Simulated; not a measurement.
All-electron atom: Rn IV in [Hg] 6p3.

All-electron calculation, non-relativistic Kohn-Sham, exchange-only PBE, spin-polarised, spherical densities, point nucleus; open shells are filled with parallel spins first (spin-orbit coupling, left out, can overturn this in heavy ions); relativity is left out, which matters for an element this heavy. Program: a radial shooting solver on a logarithmic mesh with Libxc functionals.

Energy parts (hartree):
| part | energy |
|---|---|
| total | -21863.1968 |
| kinetic | 21863.1968 |
| electron-nucleus | -51877.1781 |
| Hartree | 8535.8262 |
| exchange | -385.0415 |

Orbitals (lengths in bohr, moments of r in powers of bohr; r(90%) holds 90 % of the orbital's charge):
orbital  occ.  eigenvalue (hartree)      <r^2>       <r^4>      <r>  r(90%)
1s up       1             -3207.960  0.0004135   4.305e-07  0.01759  0.0313
1s down     1             -3207.957  0.0004135   4.305e-07  0.01759  0.0313
2s up       1             -547.9408   0.006385  0.00006820  0.07383   0.113
2s down     1             -547.9397   0.006385  0.00006820  0.07383   0.113
2p up       3             -528.7519   0.004698  0.00004246  0.06231   0.100
2p down     3             -528.7498   0.004698  0.00004246  0.06231   0.100
3s up       1             -134.5023    0.03894    0.002248   0.1849   0.269
3s down     1             -134.5008    0.03893    0.002248   0.1849   0.269
3p up       3             -125.2669    0.03566    0.001966   0.1757   0.261
3p down     3             -125.2650    0.03566    0.001966   0.1757   0.261
3d up       5             -108.0219    0.02718    0.001277   0.1527   0.235
3d down     5             -108.0200    0.02718    0.001277   0.1527   0.235
4s up       1             -32.34191     0.1802     0.04631   0.4002   0.571
4s down     1             -32.33879     0.1802     0.04629   0.4002   0.571
4p up       3             -28.20174     0.1825     0.04860   0.4014   0.579
4p down     3             -28.19837     0.1825     0.04858   0.4014   0.579
4d up       5             -20.52411     0.1856     0.05335   0.4018   0.595
4d down     5             -20.52055     0.1856     0.05332   0.4017   0.595
4f up       7             -10.01064     0.1881     0.06509   0.3993   0.624
4f down     7             -10.00686     0.1880     0.06504   0.3993   0.624
5s up       1              -6.96083     0.8252      0.9648   0.8594    1.22
5s down     1              -6.95142     0.8241      0.9600   0.8590    1.22
5p up       3              -5.47637     0.9274       1.247   0.9087    1.30
5p down     3              -5.46603     0.9242       1.234   0.9075    1.30
5d up       5              -2.97470      1.284       2.574    1.061    1.56
5d down     5              -2.95627      1.263       2.468    1.053    1.54
6s up       1              -1.63402      4.380       27.18    1.985    2.81
6s down     1              -1.52903      4.362       27.38    1.977    2.82
6p up       3              -1.25577      5.553       44.42    2.231    3.18
6p down     0              -1.14752      5.683       47.44    2.252    3.24

The highest occupied level is 6p up at -34.171 eV. Virial ratio -V/T = 2.00000.

Cost: the run behind this took 0.31 s on one thread (processor not recorded).
